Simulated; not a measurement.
Reactions of `F[SiH]1OC1[SiH3]`.

Computed with an electronic-structure code on PBE0-D4/def2-TZVP structures; ΔE is electronic, products minus reactants. CCSD(T)/CBS adds triple-zeta CCSD(T) − MP2 to the extrapolated MP2 energy (def2 sets, frozen cores). This one scheme is used for every species, atoms too. DFT in def2-TZVPP. No spin–orbit coupling; open shells (•) take unrestricted orbitals. Spin–orbit coupling would lower the free atoms: a little for C, F, O, Si. For Se outer-core shells are correlated without core-valence functions, so the limit isn't a true one: a few kJ/mol of doubt a bond, and 10 to 20 or more in all where bonds break to atoms. Scalar relativity is left out up to krypton. Each species was taken in one conformer, which may not be the lowest.

```tsv
reaction	ωB97M-V (kJ/mol)	CCSD(T)/CBS(def2) (kJ/mol)
`F[Si@@H]1O[C@H]1[SiH3]` + `OC[SiH2]Cl` → `[SiH3]OC[SiH2]Cl` + `F[SiH]1CO1`	-86	-87
`F[Si@@H]1O[C@H]1[SiH3]` + `[NH2][Al]([NH2])[F]` → `[NH2][Al]([F])[NH][SiH3]` + `F[SiH]1CO1`	-57	-57
`F[Si@@H]1O[C@H]1[SiH3]` + `NC(Cl)=[Se]` → `[SiH3]NC(Cl)=[Se]` + `F[SiH]1CO1`	-45	-49
`F[Si@@H]1O[C@H]1[SiH3]` → C• + F• + 5 H• + O• + 2 Si•	3596	3597
`F[Si@@H]1O[C@H]1[SiH3]` + H₂ → `[SiH3]C1O[SiH2]1` + H–F	126	121
`F[Si@@H]1O[C@H]1[SiH3]` + HCl → `F[Si@H]1O[C@@H]1Cl` + SiH₄	52	56
```

Largest T1 diagnostic: 0.016, for `NC(Cl)=[Se]`.

Wall-clock times of runs on species here (2 to 12 atoms): PBE0-D4/def2-TZVPP single point (14 runs), 0.05 to 5.5 s each; PBE0-D4/def2-TZVP vibrational analysis (12 runs), 0.15 s to 2.8 min each. They ran on 2 to 4 threads of various AMD EPYC and Arm Neoverse processors (where recorded). Some hosts were shared, so the times are rough. The program was a development build.
